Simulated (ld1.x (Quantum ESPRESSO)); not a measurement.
## Se: PAW pseudisation with PBEsol, scalar-relativistic reference atom.

The input file (ld1.x (Quantum ESPRESSO) 7.5):

```
&input
   title='Se', zed=34., rel=1, dft='PBESOL', iswitch=3,
   config='[Ar] 3d10 4s2 4p4',
   nld=3, rlderiv=1.55, eminld=-6.0, emaxld=5.0, deld=0.02
 /
 &inputp
   pseudotype=3, lpaw=.true., tm=.true., lloc=-1, rcloc=0.55,
   nlcc=.true., new_core_ps=.true.,
   which_augfun='PSQ', rmatch_augfun_nc=.true.,
   file_pseudopw='Se.UPF', file_wfcaegen='ae.wfc', file_wfcncgen='nc.wfc', file_beta='beta', file_chi='chi', file_wfcusgen='us.wfc'
 /
6
4S  1  0   2.00   0.00  1.10  1.40  0.0
4S  1  0   0.00  -0.70  1.10  1.40  0.0
4P  2  1   4.00   0.00  0.95  1.30  0.0
4P  2  1   0.00   4.00  0.95  1.30  0.0
3D  3  2  10.00   0.00  0.55  0.65  0.0
3D  3  2   0.00   1.00  0.55  0.65  0.0
 &test
   configts(1)='3d10 4s2 4p4'
 /
```

Command:

```bash
ld1.x < Se.in > Se.out
```

The program printed (shortened: banner, matrices, multipoles, cross overlaps and the repeated all-electron block are left out):

```
Program LD1 v.7.5
     --------------------------- All-electron run ----------------------------

     Se
     scalar relativistic calculation

     atomic number is 34.00
     dft =PBESOL   lsd =0 sic =0 latt =0  beta=0.20 tr2=1.0E-14
     Exchange-correlation= PBESOL
                           (   1   4  10   8   0   0   0)
     mesh =1211 r(mesh) =  99.34906 a.u. xmin = -7.00 dx = 0.01250
     1 Ry =  13.60569312 eV, c = 137.03599908

     n l     nl                  e(Ry)          e(Ha)          e(eV)
     1 0     1S 1( 2.00)      -918.3905      -459.1953    -12495.3394
     2 0     2S 1( 2.00)      -118.0358       -59.0179     -1605.9587
     2 1     2P 1( 6.00)      -103.8487       -51.9243     -1412.9329
     3 0     3S 1( 2.00)       -15.6618        -7.8309      -213.0903
     3 1     3P 1( 6.00)       -11.2273        -5.6137      -152.7552
     3 2     3D 1(10.00)        -3.9042        -1.9521       -53.1197
     4 0     4S 1( 2.00)        -1.2709        -0.6355       -17.2916
     4 1     4P 1( 4.00)        -0.4785        -0.2392        -6.5101

     final scf error:  7.0E-15 reached in  37 iterations

     Etot =   -4856.606378 Ry,   -2428.303189 Ha,  -66077.495998 eV

     Ekin =    4955.356302 Ry,    2477.678151 Ha,   67421.057163 eV
     Encl =  -11711.959396 Ry,   -5855.979698 Ha, -159349.325415 eV
     Eh   =    2072.227662 Ry,    1036.113831 Ha,   28194.093646 eV
     Exc  =    -172.230946 Ry,     -86.115473 Ha,   -2343.321391 eV

     normalization and overlap integrals

     s(1S/1S) =  1.000000  <r> =   0.0441  <r2> =    0.0026  r(max) =   0.0287
     s(2S/2S) =  1.000000  <r> =   0.1961  <r2> =    0.0453  r(max) =   0.1651
     s(2P/2P) =  1.000000  <r> =   0.1712  <r2> =    0.0359  r(max) =   0.1318
     s(3S/3S) =  1.000000  <r> =   0.5745  <r2> =    0.3801  r(max) =   0.5021
     s(3P/3P) =  1.000000  <r> =   0.5899  <r2> =    0.4084  r(max) =   0.5021
     s(3D/3D) =  1.000000  <r> =   0.6308  <r2> =    0.4982  r(max) =   0.4544
     s(4S/4S) =  1.000000  <r> =   1.7946  <r2> =    3.7050  r(max) =   1.5085
     s(4P/4P) =  1.000000  <r> =   2.2971  <r2> =    6.2421  r(max) =   1.7970

     ------------------------ End of All-electron run ------------------------

     --------------------- Generating PAW atomic setup --------------------

      Generating local potential from pseudized AE potential:
      Matching radius rcloc =   0.5500

      Local pseudo, rcloc= 0.548 Estimated cut-off energy=    80.85 Ry

      Computing core charge for nlcc:

       r > 0.26 : true rho core
      Core charge pseudized with two Bessel functions
      Integrated core pseudo-charge :  15.37
      Wfc-us  4S rcutus= 1.417  Estimated cut-off energy=    21.57 Ry
      Wfc-us  4S rcutus= 1.417  Estimated cut-off energy=    22.31 Ry
      Wfc-us  4P rcutus= 1.315  Estimated cut-off energy=    40.31 Ry
      Wfc-us  4P rcutus= 1.315  Estimated cut-off energy=    46.22 Ry
      Wfc-us  3D rcutus= 0.653  Estimated cut-off energy=   267.52 Ry
      Wfc-us  3D rcutus= 0.653  Estimated cut-off energy=   290.49 Ry

     Required augmentation: PSQ   radius:    1.400000

     Q pseudized with Bessel functions
     Expected ecutrho=    1640.2783 due to l1=  2   l2=  2

     Estimated PAW energy = -398.268237 Ryd

     ------------------- End of pseudopotential generation -------------------

     Computing logarithmic derivative in   1.55645
     Computing logarithmic derivative in   1.55645
     Computing the partial wave expansion
     R is outside the sphere for l=    0 j= 0.00
     R is outside the sphere for l=    0 j= 0.00
     R is outside the sphere for l=    1 j= 0.00
     R is outside the sphere for l=    1 j= 0.00
     R is outside the sphere for l=    2 j= 0.00
     R is outside the sphere for l=    2 j= 0.00

     ---------------------- Testing the pseudopotential ----------------------

     Se
     scalar relativistic calculation

     atomic number is 34.00   valence charge is 16.00
     dft = SLA  PW   PSX  PSC   lsd =0 sic =0 latt =0  beta=0.20 tr2=1.0E-14
     mesh =1211 r(mesh) =  99.34906 xmin = -7.00 dx = 0.01250

     n l     nl             e AE (Ry)        e PS (Ry)    De AE-PS (Ry)
     3 2     3D   1(10.00)       -3.90422       -3.90439        0.00017
     1 0     4S   1( 2.00)       -1.27091       -1.27093        0.00002
     2 1     4P   1( 4.00)       -0.47848       -0.47848        0.00000

     eps = 8.7E-15  iter = 12

     Etot =   -4856.606378 Ry,   -2428.303189 Ha,  -66077.495998 eV
     Etotps =  -398.269060 Ry,    -199.134530 Ha,   -5418.726605 eV

     Ekin =     416.661054 Ry,     208.330527 Ha,    5668.962435 eV
     Encl =    -871.804736 Ry,    -435.902368 Ha,  -11861.507706 eV
     Ehrt =     229.105341 Ry,     114.552670 Ha,    3117.136958 eV
     Ecxc =    -172.230718 Ry,     -86.115359 Ha,   -2343.318293 eV
     (Ecc =     -74.951182 Ry,     -37.475591 Ha,   -1019.762783 eV)

     ---------------------- End of pseudopotential test ----------------------
```

Note: ghost states, extra bound levels that the all-electron valence spectrum of the same l lacks: s at -899.5 eV, p at -160.3 eV. A true bound ghost makes a file unfit for plane-wave use.

Generation and configuration tests took about 3.8 s on one core of a shared server CPU.
